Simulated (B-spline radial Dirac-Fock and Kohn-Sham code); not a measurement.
# Electron momentum distribution of Hs³⁶⁺: Compton profiles

System: Hs³⁶⁺, [Xe] 4f14 5d4 (predicted ground configuration).

The computed values come from an atomic code on a B-spline grid: the impulse approximation on configuration-average Dirac-Fock orbitals. pz is in atomic units of momentum; subshell profiles are per electron, for a selection of subshells; open shells are spread over both j values by their weights.

```
 pz   J total   J 3s1/2   J 3p1/2   J 3p3/2   J 5d5/2
  0     3.356    0.0454    0.0261    0.0309    0.0875
0.4     3.348    0.0453    0.0261    0.0309    0.0875
0.5     3.343    0.0453    0.0261    0.0309    0.0875
0.6     3.338    0.0452    0.0261    0.0309    0.0875
0.8     3.323    0.0451    0.0261    0.0309    0.0875
  1     3.304    0.0449    0.0261    0.0309    0.0875
1.2     3.280    0.0447    0.0261    0.0309    0.0875
1.4     3.251    0.0445    0.0261    0.0309    0.0874
1.6     3.217    0.0442    0.0261    0.0309    0.0872
1.8     3.179    0.0439    0.0261    0.0309    0.0869
  2     3.135    0.0436    0.0261    0.0309    0.0865
2.5     3.005    0.0426    0.0261    0.0308    0.0842
  3     2.851    0.0415    0.0261    0.0308    0.0798
  4     2.509    0.0386    0.0260    0.0306    0.0635
  5     2.192    0.0353    0.0258    0.0302    0.0417
  7     1.744    0.0279    0.0250    0.0285    0.0122
 10     1.250    0.0171    0.0225    0.0238   0.00718
 15    0.6705   0.00637    0.0154    0.0132   0.00252
 20    0.3966   0.00357   0.00830   0.00541  0.000674
 30    0.1673   0.00311   0.00171   0.00145  0.000501
 40   0.08380   0.00160  0.000897   0.00135  0.000201
 60   0.02872  0.000200  0.000727  0.000621  2.20e-05
100  0.007427  9.60e-05  0.000187  6.82e-05    < 1e-6
```

J(0) = 3.356. The 5p3/2 subshell gives the largest part, 13 %.

Mean momentum ⟨p⟩ by subshell (a.u.): 1s1/2 159, 2s1/2 56.1, 2p1/2 71.7, 2p3/2 50.1, 3s1/2 26.6, 3p1/2 31.6, 3p3/2 25.2, 3d3/2 30.2, 3d5/2 28.6, 4s1/2 14.5, 4p1/2 16.3, 4p3/2 13.8, 4d3/2 15.6, 4d5/2 15.0, 4f5/2 16.8, 4f7/2 16.5, 5s1/2 8.34, 5p1/2 9.10, 5p3/2 8.08, 5d3/2 8.77, 5d5/2 8.52.
